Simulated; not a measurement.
Results of a calculation; reference values are marked as such.
Coulomb parameter of the 5f shell of neutral einsteinium in the model configuration [Rn] 5f10 6d1 7s2, as a second difference U = [E(n + 0.25) + E(n - 0.25) - 2 E(n)] / (0.25)^2 with all orbitals relaxed. "Bare": the charge of the atom changes with n. "Screened": the 6d shell takes up the change at fixed total charge, which measures U(5f,5f) + U(6d,6d) - 2 U(5f,6d). Level of theory: scalar-relativistic Kohn-Sham, PBE, spin-unpolarised, spherical densities, point nucleus (a radial shooting solver on a logarithmic mesh with Libxc functionals).

start: configuration [Rn] 5f10 6d1 7s2; E - E(n) (eV) 0.000
bare +0.25: configuration [Rn] 5f10.25 6d1 7s2; E - E(n) (eV) -1.947
bare -0.25: configuration [Rn] 5f9.75 6d1 7s2; E - E(n) (eV) 2.627
screened +0.25: configuration [Rn] 5f10.25 6d0.75 7s2; E - E(n) (eV) -1.741
screened -0.25: configuration [Rn] 5f9.75 6d1.25 7s2; E - E(n) (eV) 1.954

U(bare) = 10.887 eV, U(screened by 6d) = 3.401 eV, against the Slater integral F0(5f,5f) = 22.449 eV with frozen orbitals. The step up makes a negative ion, whose loosely bound charge lowers the bare value.

Time and hardware: 5 timed runs behind this took 0.28 to 0.36 s of wall time each (median 0.28 s), on one thread (processor not recorded).
